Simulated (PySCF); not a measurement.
Start geometry of `O[SiH2]c1ncon1` from a GFN2-xTB structure with every atom displaced at random (by about 0.01 Å) (Å):
```
atom  x, y, z in Å
O1    -2.298   -0.547    1.309
Si2   -1.637    0.378    0.148
C3     0.202    0.043    0.179
N4     1.184    0.634   -0.634
C5     2.257    0.092   -0.255
O6     2.104   -0.769    0.744
N7     0.779   -0.799    1.017
H8    -1.785   -1.103    1.847
H9    -1.852    1.798    0.473
H10   -2.149   -0.034   -1.142
H11    3.233    0.282   -0.623
```

Problem. What comes out of this run: PBE0-D3(BJ)/def2-SVP geometry optimisation, gas phase in PySCF?

Solution. 
```
atom  x, y, z in Å
O1    -1.8938   -0.7185    1.2757
Si2   -1.2820    0.2458    0.0731
C3     0.5795   -0.0847    0.0749
N4     1.5509    0.4561   -0.7378
C5     2.6203   -0.1149   -0.2930
O6     2.4028   -0.9540    0.7131
N7     1.0546   -0.9311    0.9521
H8    -1.2192   -1.2321    1.7379
H9    -1.5155    1.6904    0.3445
H10   -1.8393   -0.1121   -1.2594
H11    3.6499    0.0026   -0.6307
```

The energy falls by 0.204 eV over 9 energy and gradient evaluations, the largest force component goes from 0.0457 to 3.0e-04 Eh/bohr, and the atoms move by 0.093 Å rms after alignment. The bond that changes most is Si2–H10 (oxygen-bound silicon to Si–H hydrogen), which lengthens by 0.041 Å. Bonds longer at the end by more than 0.005 Å: 8 of 11; shorter: 2. Among the angles that change most is Si2–O1–H8, from 122.0° to 113.5°. Rotational constants go from 6432, 1439, 1193 to 6224, 1472, 1208 MHz. The orientation of the end geometry is arbitrary; only internal coordinates are fixed.

The run used 122 basis functions and 63 SCF cycles in all.

No PBE0-D3(BJ)/def2-SVP frequencies stand behind this structure, so it isn't proved a minimum. The numbers are those of one conformer.

The PBE0-D3(BJ)/def2-SVP geometry optimisation behind this (11 atoms in its input) took 54 s on one thread of Arm Neoverse V1, with a peak memory of 0.51 GiB. The host was shared with other jobs.
